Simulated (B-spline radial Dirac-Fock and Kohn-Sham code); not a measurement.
# Po: K-LL lines in intermediate coupling

System: the Po atom, configuration [Xe] 4f14 5d10 6s2 6p4.

Model: Dirac-Fock (average of configuration) total-energy differences with a finite nucleus, the Breit interaction including its frequency dependence, and self-energy and vacuum-polarisation corrections. Program: a B-spline atomic structure program. The two-hole levels come from diagonalising the Coulomb interaction among the jj configurations; intensities are independent-particle Coulomb rates. Kinetic energies are from the vacuum level. Correlation and solid-state effects are left out. Open outer shells are spectators and are not coupled to the holes. The rates lack the Breit term, which in heavy atoms raises K-L1L1 and K-L1L2. Labels follow the leading weight; the literature often keeps the label of the LS limit.

```
kinetic energy (eV)  J  leading jj holes (weight)  leading LS term (weight)  intensity (%)
            58944.1  0                L1L1 (1.00)                ¹S0 (1.00)           13.7
            59642.7  1                L1L2 (1.00)                ³P1 (0.64)           19.2
            59691.8  0                L1L2 (1.00)                ³P0 (1.00)            3.1
            60260.8  0                L2L2 (1.00)                ³P0 (0.66)            2.4
            62049.6  1                L1L3 (1.00)                ¹P1 (0.64)           11.5
            62145.9  2                L1L3 (1.00)                ³P2 (1.00)            3.1
            62738.9  2                L2L3 (1.00)                ¹D2 (0.67)           34.6
            62768.5  1                L2L3 (1.00)                ³P1 (1.00)            0.2
            65146.2  0                L3L3 (1.00)                ¹S0 (0.66)            1.4
            65205.2  2                L3L3 (1.00)                ³P2 (0.67)           10.8
```

The strongest line, by its leading LS label ¹D2, lies at 62738.9 eV. The mean weight of the leading component is 1.00 in jj and 0.79 in LS coupling, so jj labels describe these levels better.

Values without a named source are computed, but for edge energies of neutral atoms, which are taken from tables.
